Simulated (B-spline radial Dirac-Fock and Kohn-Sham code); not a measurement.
## X-ray lines that fill the L3 vacancy in Bh³⁺

System: Bh³⁺ in the configuration [Rn] 5f14 6d4 (predicted ground configuration).

Input file task.json (cfg lists n, l and occupation; rrms is the nuclear radius in fm):

```json
{"items": [{
  "Z": 107,
  "q": 3,
  "cfg": [[1, 0, 2], [2, 0, 2], [2, 1, 6], [3, 0, 2], [3, 1, 6], [3, 2, 10], [4, 0, 2], [4, 1, 6], [4, 2, 10], [4, 3, 14], [5, 0, 2], [5, 1, 6], [5, 2, 10], [5, 3, 14], [6, 0, 2], [6, 1, 6], [6, 2, 4]],
  "A": 270,
  "rrms": 5.9733,
  "do": ["binding", "quiet", "decay"],
  "holes": ["K", "L1", "L2", "L3", "M1", "M2", "M3", "M4", "M5", "N1", "N2", "N3", "N4", "N5", "N6", "N7"]
}]}
```

Command: `python xray_run.py task.json out`

Calculated with a radial finite-basis atomic code, using independent-particle rates on relativistic LDA orbitals of the hole state (multipoles up to L = 3, Coulomb Auger matrix elements, transition energies from Dirac-Fock).

```csv
line,multipole,energy (eV),width (meV),share (%)
L3-M1,E1,15442.2,405,5.61
L3-M2,E2,15926.2,5.47,0.0757
L3-M3,E2,17921.7,5.21,0.0722
L3-M4,E1,18656.8,532,7.36
L3-M5,E1,19013.6,4660,64.5
L3-N1,E1,21912.7,105,1.45
L3-N3,E2,22704.7,1.51,0.0209
L3-N4,E1,23060.4,113,1.56
L3-N5,E1,23155.6,1060,14.7
L3-N6,E2,23624.6,2.50,0.0346
L3-N7,E2,23651.3,13.5,0.186
L3-O1,E1,23818.6,30.2,0.418
L3-O4,E1,24218.4,26.0,0.359
L3-O5,E1,24240.8,244,3.38
L3-P1,E1,24348.7,6.76,0.0935
L3-O7,E2,24416.7,2.54,0.0351
L3-P5,E1,24452.7,10.8,0.149
```

The listed lines hold 100.0 % of the radiative rate. The radiative width is 7.22 eV in the length form and 7.34 eV in the velocity form; the two differ because the transition energies are not eigenvalue differences of the potential that gave the orbitals.
